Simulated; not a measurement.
Total energies of W(NtBu)2F2 (C₈H₁₈F₂N₂W) from the program at PBE-D4/def2-SVP, gas phase (1 Eh = 27.2114 eV = 2625.5 kJ/mol). The reference geometry is relaxed at PBE-D4/def2-SVP.

```tsv
state	geometry	energy (Eh)
charge 0 singlet	reference	-691.02383
charge 1 doublet	reference	-690.71779
charge -1 doublet	reference	-691.00270
charge 0 triplet	relaxed at PBE-D4/def2-SVP	-690.94107
```

In the def2 sets W takes a core potential; there is no spin–orbit coupling.

Q: Work out the vertical ionisation energy to the doublet.

A: E(charge 1 doublet) − E(charge 0 singlet) = -690.71779 − (-691.02383) = 0.30604 Eh = 8.33 eV. For comparison, −ε of the highest occupied level is 5.80 eV at this level, 2.53 eV less.

Q: Work out the vertical electron affinity, to the doublet.

A: E(charge 0 singlet) − E(charge -1 doublet) = -691.02383 − (-691.00270) = -0.02113 Eh = -0.57 eV; negative, so the extra electron isn't bound. The basis lacks diffuse functions, which makes affinities too small.

Q: Give the fundamental gap IE − EA, the Mulliken electronegativity (IE + EA)/2 and the hardness (IE − EA)/2.

A: From the values in Eh: IE − EA = 0.30604 − (-0.02113) = 0.32717 Eh = 8.90 eV; (IE + EA)/2 = 3.88 eV; (IE − EA)/2 = 4.45 eV. The HOMO–LUMO gap of the same run is 3.92 eV, 4.98 eV smaller than the fundamental gap.

Q: Which of the charge 0 states is lowest, and how far above it are the others?

A: The singlet. triplet: -690.94107 − (-691.02383) = 0.08276 Eh = 217.3 kJ/mol.

At PBE-D4/def2-SVP the highest occupied level of the charge -1 doublet lies above zero (up to 2.97 eV). By energy differences it is unbound by 0.57 eV (vertical, against the charge 0 singlet, at PBE-D4/def2-SVP) and held by the finite basis.

Timing: 4 timed runs behind this (PBE-D4/def2-SVP single point; inputs of 31 atoms) took 9.5 to 22 s of wall time each, on 4 threads of Arm Neoverse V1. Launch command: `dft run in.yaml --threads 4 --pin off --events-out ev --progress --plain --max-ram 6963MiB`. The hosts were shared, so the times are rough. The program was a development build.
